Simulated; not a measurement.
A geometry optimisation was started from the structure below. [C2H5Te]+ (intended: bonds 5 C–H, 2 C–Te), torsions set: C1-Te2-C3-H6 = 90 deg, H4-C1-Te2-C3 = 120 deg.

```xyz
8

C      1.2912    -1.0932    -0.3866
Te    -0.3790    -1.1554     0.6490
C     -1.0453     0.8574     0.3140
H      2.2332    -1.2825     0.1178
H      1.3276    -0.8836    -1.4513
H     -1.6662     0.8817    -0.5834
H     -1.6035     1.2030     1.1857
H     -0.1580     1.4726     0.1546
```
Charge +1, spin multiplicity 1.

**Question.** Describe the outcome of relaxing it with PBE0/def2-TZVP with def2 ECPs, restricted.

**Answer.** After 31 energy evaluations the energy has fallen by 25.7 kcal/mol and the intended bonds are there. The end point (Cs): minimum. The set torsions now read 121, -180°.

Final geometry:
```xyz
8

C      1.3568    -1.0299    -0.2577
Te    -0.3432    -1.1139     0.6572
C     -1.0834     0.8184     0.2077
H      2.0157    -1.8927    -0.2278
H      1.6840    -0.1512    -0.8050
H     -2.0215     0.6920    -0.3325
H     -1.2592     1.3297     1.1540
H     -0.3492     1.3476    -0.3961
```

Bonds are judged by distance (1.2 times the sum of covalent radii, 1.32 for bridging hydrogen, 1.5 where pieces are held stiffly; atoms across a flat four-ring of two O, N, S or halogen bridges, and doubly bridged s-block atoms, are not joined).
